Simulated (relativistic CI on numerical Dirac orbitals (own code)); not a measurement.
Cn LIV: sensitivity of the levels to the model

Base calculation: Dirac-Coulomb-Breit CI, KLI orbitals optimised for each configuration, model QED (radiative potential, 1s self-energy scaled to tabulated hydrogen-like ionisation energies up to Z = 110 and extrapolated), unscaled Slater integrals.

Configurations in the expansion (outside the closed core [Ar] 3d10): 4s²4p⁶4d¹⁰4f¹³, 4s²4p⁶4d⁹4f¹⁴, 4s²4p⁶4d¹⁰4f¹²5s, 4s²4p⁶4d¹⁰4f¹¹5s², 4s²4p⁶4d¹⁰4f¹²5p, 4s²4p⁵4d¹⁰4f¹⁴, 4s²4p⁶4d¹⁰4f¹¹5s5p, 4s²4p⁶4d⁹4f¹³5s, 4s²4p⁶4d¹⁰4f¹²5d, 4s²4p⁶4d⁹4f¹²5s², 4s²4p⁶4d¹⁰4f¹¹5s5d, 4s²4p⁶4d¹⁰4f¹¹5p², 4s²4p⁶4d⁸4f¹⁴5s, 4s4p⁶4d¹⁰4f¹⁴, 4s²4p⁶4d¹⁰4f¹²5f, 4s²4p⁶4d⁹4f¹³5p, 4s²4p⁶4d⁹4f¹²5s5p, 4s²4p⁶4d¹⁰4f¹¹5p5d, 4s²4p⁶4d⁸4f¹⁴5p, 4s²4p⁶4d¹⁰4f¹²6s, 4s²4p⁶4d⁸4f¹³5s², 4s²4p⁶4d¹⁰4f¹²5g, 4s²4p⁶4d⁹4f¹²5p², 4s²4p⁶4d¹⁰4f¹¹5d², 4s²4p⁵4d¹⁰4f¹²5s², 4s²4p⁶4d⁹4f¹³5d, 4s²4p⁶4d⁸4f¹⁴5d, 4s²4p⁶4d¹⁰4f¹²6p, 4s²4p⁵4d⁹4f¹⁴5s, 4s²4p⁵4d¹⁰4f¹³5s, 4s²4p⁶4d¹⁰4f¹²6d, 4s²4p⁶4d¹⁰4f¹²7s, 4s²4p⁶4d⁹4f¹³6s, 4p⁶4d¹⁰4f¹⁴5s. Levels of other configurations are missing.

Variants: (1) valence Slater integrals scaled by 0.9; (2) one mean potential for all configurations; (3) only the first 3 configurations. Shifts of the energy above 4s²4p⁶4d¹⁰4f¹³ ²F°7/2, in eV, for the lowest level and the first level of each name with at least 55 % of one term (blank where a level changes its place among those of its configuration and J or its character, or is not in the variant):

| Level | Base | Δ(1) | Δ(2) | Δ(3) |
| --- | --- | --- | --- | --- |
| 4s²4p⁶4d¹⁰4f¹³ ²F°7/2 | 0.000 | 0.000 | 0.000 | 0.000 |
| 4s²4p⁶4d¹⁰4f¹³ ²F°5/2 | 38.089 | -0.017 | -0.024 | -0.021 |
| 4s²4p⁶4d¹⁰4f¹²5s ⁴H13/2 | 424.941 | +0.613 | -0.134 | +0.167 |
| 4s²4p⁶4d¹⁰4f¹²5s ²H11/2 | 427.209 | +0.396 | -0.117 | +0.279 |
| 4s²4p⁶4d¹⁰4f¹²5s ⁴F9/2 | 427.377 | +0.390 | -0.145 | +0.410 |
| 4s²4p⁶4d¹⁰4f¹²5s ⁴H11/2 | 462.978 | +0.606 | +0.003 | +0.146 |
| 4s²4p⁶4d¹⁰4f¹²5s ⁴H9/2 | 463.018 | +0.639 | -0.001 | +0.293 |
| 4s²4p⁶4d¹⁰4f¹²5s ⁴F7/2 | 465.253 | +0.447 | -0.017 | +0.435 |
| 4s²4p⁶4d¹⁰4f¹²5s ⁴F5/2 | 466.796 | +0.305 | -0.013 | +0.455 |
| 4s²4p⁶4d¹⁰4f¹²5s ⁴P5/2 | 473.708 | -0.359 | -0.040 | +0.595 |
| 4s²4p⁶4d¹⁰4f¹²5s ²I13/2 | 475.308 | -0.697 | -0.046 | +0.196 |
| 4s²4p⁶4d¹⁰4f¹²5s ²I11/2 | 475.511 | -0.682 | -0.044 | +0.351 |
| 4s²4p⁶4d¹⁰4f¹²5s ⁴P3/2 | 478.544 | -0.803 | -0.062 | +0.728 |
| 4s²4p⁶4d¹⁰4f¹²5s ²P1/2 | 480.106 | -0.966 | -0.054 | +0.721 |

At this charge energies of transitions that change n are usually good to better than 1 %, and those within a shell (Δn = 0) to a few per cent.

Ionisation energy from the two ground configurations alone: base 3126.47 eV.

LS names give the leading component of a level, which can be under half, so a name can repeat, a term be missing and a line seem to break the LS rules.

Run times: 4 timed runs behind this needed 0.28 to 19 s of wall time each, on one thread (processor not recorded).
